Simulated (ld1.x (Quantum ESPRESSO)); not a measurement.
**Configuration tests for Cm (Z = 96) (PAW)**

curium (Cm), PAW, made with ld1.x (Quantum ESPRESSO) 7.5 (PBEsol, scalar-relativistic). Core [Xe] 4f14 5d10, reference 5f7 6s2 6p6 6d1 7s1.5 7p0.5. Waves: 6s (bound): rcut 2.00, rcutus 2.15 bohr; 7s (bound): rcut 2.00, rcutus 2.15 bohr; 6p (bound): rcut 2.20, rcutus 2.55 bohr; 7p (bound): rcut 2.20, rcutus 2.55 bohr; 6d (bound): rcut 2.10, rcutus 2.50 bohr; 6d channel at 0.45 Ry: rcut 2.10, rcutus 2.50 bohr; 5f (bound): rcut 1.20, rcutus 1.60 bohr; 5f channel at -0.15 Ry: rcut 1.20, rcutus 1.60 bohr. Local part: all-electron potential smoothed inside 2.50 bohr (lloc = -1). Core correction: Bessel-smoothed model core, default radius (core density twice the valence density). Augmentation charge: GAUSS, radius 1.35 bohr.

Energies are relative to the spin-unpolarised reference configuration 5f7 6s2 6p6 6d1 7s1.5 7p0.5; without spin polarisation the order of configurations can differ from experiment. Not all tests gave a result: test run stopped at test 6 of 7 (negative rho).

Its overlap operator is not positive definite in a basis up to 400 Ry (lowest eigenvalue s -0.0044, p -0.15), so the file is unfit for use: the generalised eigenproblem breaks down once the basis is large enough, and its test numbers describe a broken file.

```csv
valence configuration,charge,ΔE all-electron (eV),error AE − PS (meV)
5f7 6s2 6p6 6d1 7s2 7p0,0,-1.766,+1.0
5f7 6s2 6p6 6d1 7s1 7p0,+1,5.412,-3.0
5f7 6s2 6p6 6d1 7s0 7p0,+2,18.218,-9.9
5f7 6s2 6p6 6d0 7s2 7p1,0,-0.372,+2.9
5f7 6s2 6p6 6d1 7s1.5 7p0,+0.5,1.152,-0.5
```

Levels in the configuration 5f7 6s2 6p6 6d0 7s2 7p1:

| level | all-electron (eV) | pseudo (eV) |
| --- | --- | --- |
| 5f | -9.454 | -9.424 |
| 6s | -58.830 | -58.824 |
| 6p | -28.571 | -28.566 |
| 7s | -5.914 | -5.913 |
| 7p | -1.946 | -1.947 |

The ghost test of this file was not conclusive.

Time and hardware: the calculation behind this took 2.6 s (wall time) on one thread (processor not recorded).
